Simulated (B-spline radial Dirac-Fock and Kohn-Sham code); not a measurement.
# Ionisation of each subshell: Md⁹⁹⁺

System: mendelevium as Md⁹⁹⁺, 1s2; nuclear rms radius 5.8921 fm (A = 258).

These are calculated numbers from an atomic code on a B-spline grid; the model is Dirac-Fock (average of configuration) total-energy differences with a finite nucleus, the Breit interaction including its frequency dependence, and self-energy and vacuum-polarisation corrections. No correlation. Energies are counted from the vacuum level.

All terms are in eV, carry their sign (relaxation lowers the binding energy) and add up to the binding energy; ⟨r⟩ is the mean radius of the orbital in the initial state.

```
subshell  −ε (Koopmans)  relaxation    Gaunt  retardation  self-energy  vacuum polarisation  binding energy  ⟨r⟩ (bohr)
  K (1s)       162890.4       -2.88  -456.49         0.00      -517.23               149.51        162063.4       0.012
```

For the deepest level, K (1s), the Breit terms make up -0.282 % of the binding energy, QED -0.227 % and orbital relaxation -0.002 %.

Going to the tabulated ground configuration of the next ion removes an electron from K (1s), computed at 162063.4 eV. NIST lists 162066 ± 7 eV as the ionisation energy of this species (theoretical), +2.65 eV from the computed value, within the stated uncertainty.
